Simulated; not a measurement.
Q: Successive ionisation energies (eV) of one element, from differences of total energies of ions in their ground configurations, starting at charge 66: 4573.9, 4646.6, 8297.1, 8476.1, 8656.5, 8838.2, 9021.2, 9205.6, 9391.2, 9578.0, 9766.0, 9955.1, 10456.2, 10618.7, 10781.5, 10944.5, 11107.4, 11269.8, 11598.3, 11741.2, 27188, 27620. All-electron calculation, non-relativistic Kohn-Sham, LDA (Slater exchange, Perdew-Wang correlation), spin-unpolarised, spherical densities, point nucleus; relativity is left out, which matters for an element this heavy. Program: a radial shooting solver on a logarithmic mesh with Libxc functionals. Which element is it?

A: Curium (Z = 96). The first species listed is Cm66+ in [Ar] 3d10 4s2, the last Cm87+ in [He] 2s2 2p5.

Time and hardware: 23 timed runs behind this needed 0.03 to 0.06 s of wall time each (median 0.05 s), on one thread (processor not recorded).
